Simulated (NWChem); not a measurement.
|  | SMILES | formula | geometry optimised at |
|---|---|---|---|
| A | [S]=[Sn] | SnS, singlet | PBE0/def2-SVP |
| B | [F][Sr][F] | SrF2 | PBE0/def2-SVP |
| C | [GeH4] | GeH4 | PBE0/def2-SVP |
| D | FSF | SF2 | PBE0/def2-SVP |

Rank by static isotropic polarisability, lowest first, as NWChem gives it at PBE/def2-SVPD; def2 core potentials past Kr.

D (24.8 bohr³), B (29.0 bohr³), C (36.3 bohr³), A (65.4 bohr³)
